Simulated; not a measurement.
The cerium ion Ce+, configuration [Xe] 4f1 5d2.

Calculated with a radial shooting solver on a logarithmic mesh with Libxc functionals: Dirac Kohn-Sham, PBEsol, spin-unpolarised, spherical densities, finite nucleus; open shells fill j = l - 1/2 first; Fermi nuclear charge, rms radius 4.8771 fm.

Energy parts (Ry):
part                       energy
total                 -17722.3733
kinetic                19010.3158
electron-nucleus      -43157.2813
Hartree                 6837.8239
exchange-correlation    -413.2317

Orbitals (lengths in bohr, moments of r in powers of bohr; <r^-3> diverges for s and p1/2; r(max) is where P^2 peaks):
orbital  occ.  eigenvalue (Ry)   r(max)  <r^-3>   <1/r>
1s1/2       2        -2955.867  0.01574       -   63.32
2s1/2       2        -473.3327  0.08925       -   14.93
2p1/2       2        -446.9884  0.06799       -   14.91
2p3/2       4        -414.1873  0.07325    7083   13.51
3s1/2       2        -102.1181   0.2550       -   5.386
3p1/2       2        -90.95174   0.2416       -   5.300
3p3/2       4        -84.50726   0.2531    1429   4.949
3d3/2       4        -64.95612   0.2033   234.4   4.816
3d5/2       6        -63.57169   0.2065   213.1   4.727
4s1/2       2        -20.86243   0.5935       -   2.234
4p1/2       2        -16.71516   0.6027       -   2.130
4p3/2       4        -15.32742   0.6272   308.7   2.015
4d3/2       4         -8.51443   0.6481   42.00   1.797
4d5/2       6         -8.27134   0.6561   37.83   1.768
5s1/2       2         -3.25492    1.373       -  0.8741
5p1/2       2         -2.13011    1.503       -  0.7691
5p3/2       4         -1.93038    1.572   43.95  0.7274
4f5/2       1         -0.68271   0.7067   4.277   1.209
4f7/2       0         -0.65850   0.7115   4.155   1.197
5d3/2       2         -0.53246    2.167   2.704  0.4640
5d5/2       0         -0.51720    2.206   2.390  0.4546

The highest occupied level is 5d3/2 at -7.244 eV. The configuration is held as typed, so some empty levels lie below it. The density falls to 0.001 e/bohr^3 at r = 4.35 bohr. Summed over all electrons, <r^2> = 58.92 bohr^2, which gives a Langevin (diamagnetic) susceptibility term of -46.7 x 10^-6 cm^3/mol. The electron density at the nucleus is 3.824e+05 e/bohr^3.

Run time: the run behind this took 0.22 s (wall time) on one thread (processor not recorded).
